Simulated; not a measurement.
Reactions of `O[CH2][AlH][Cl]`.

Calculated with an electronic-structure code (gas phase, PBE0-D4/def2-TZVP geometries, no zero-point term in ΔE). CCSD(T)/CBS adds triple-zeta CCSD(T) − MP2 to the extrapolated MP2 energy (def2 sets, frozen cores). This one scheme is used for every species. Scalar relativity is left out up to krypton. Each species was taken in one conformer, which may not be the lowest. Close contacts that the SMILES don't draw, and that count in the energies: H···Al 1.99 Å in `B[NH][AlH][Cl]`.

(1) Order these by ΔE at CCSD(T)/CBS, lowest first. (An estimate is asked.)
A. `O[CH2][AlH][Cl]` + `BN` → `B[NH][AlH][Cl]` + CH₃OH
B. `O[CH2][AlH][Cl]` + HCl → `[Cl][AlH][Cl]` + CH₃OH
C. `O[CH2][AlH][Cl]` + `[NH2][Zn][SH]` → `[NH2][Zn][AlH][Cl]` + `OCS`
D. `O[CH2][AlH][Cl]` + `CN(C)B(F)S` → `C[N](C)[AlH][Cl]` + `OCB(F)S`
E. `O[CH2][AlH][Cl]` + `[CH3][Al]1[SiH2][SiH2]1` → `[Cl][AlH][Al]1[SiH2][SiH2]1` + `CCO`
F. `O[CH2][AlH][Cl]` + H₂S → `OCS` + `[AlH2][Cl]`
G. `O[CH2][AlH][Cl]` + `C#CCCF` → `C#C[CH2][AlH][CH2]O` + `FCCl`
H. `O[CH2][AlH][Cl]` + NH₃ → `[NH2][AlH][Cl]` + CH₃OH

Largest T1 diagnostic: 0.015, for `[NH2][Zn][SH]`.

Answers

(1) B (-44.2 kcal/mol), H (-28.5 kcal/mol), A (-23.3 kcal/mol), E (-3.2 kcal/mol), D (+1.2 kcal/mol), F (+6.8 kcal/mol), C (+20.6 kcal/mol), G (+47.6 kcal/mol).

Wall times of runs on species here (2 to 13 atoms): PBE0-D4/def2-TZVP relaxation (21 runs), 0.6 s to 1.9 min each on 2 to 4 threads, plus one NVIDIA H100 GPU for one of the runs; PBE0-D4/def2-TZVP vibrational analysis (20 runs), 1.5 s to 3.6 min each on 2 to 4 threads. They ran on various AMD EPYC, Arm Neoverse and Intel Xeon processors (where recorded). Some hosts and some GPUs were shared, and the program was a development build.
